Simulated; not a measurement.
All-electron atom: Th57+ in [Ar] 3d10 4s2 4p3 (the NIST ground configuration). Method: non-relativistic Kohn-Sham, LB94 model potential, spin-polarised, spherical densities, point nucleus; open shells are filled with parallel spins first (spin-orbit coupling, left out, can overturn this in heavy ions); relativity is left out, which matters for an element this heavy; computed with a radial shooting solver on a logarithmic mesh with Libxc functionals.

Unscreened Slater integrals over Kohn-Sham orbitals (cm^-1). They are taken over the spin-up orbitals.

integral,value
"F0(4p,4p)",604940
"F2(4p,4p)",314510
"F0(4p,4s)",599270
"G1(4p,4s)",400270
"F0(4p,3d)",767350
"F2(4p,3d)",222270
"G1(4p,3d)",71535
"G3(4p,3d)",72584
"F0(4p,3p)",747770
"F2(4p,3p)",243550
"G0(4p,3p)",64649
"G2(4p,3p)",78504
"F0(4s,4s)",594280
"F0(4s,3d)",752010
"G2(4s,3d)",66997
"F0(4s,3p)",733770
"G1(4s,3p)",75713
"F0(3d,3d)",1410500
"F2(3d,3d)",728860
"F4(3d,3d)",471360
"F0(3d,3p)",1285600
"F2(3d,3p)",613840
"G1(3d,3p)",636900
"G3(3d,3p)",430360
"F0(3p,3p)",1212200
"F2(3p,3p)",612070

Derived for the open shells (J is the average intra-shell exchange parameter used in DFT+U). 4p: J = F2/5 = 62900 cm^-1.

The calculation behind this needed 0.13 s on one thread (processor not recorded).
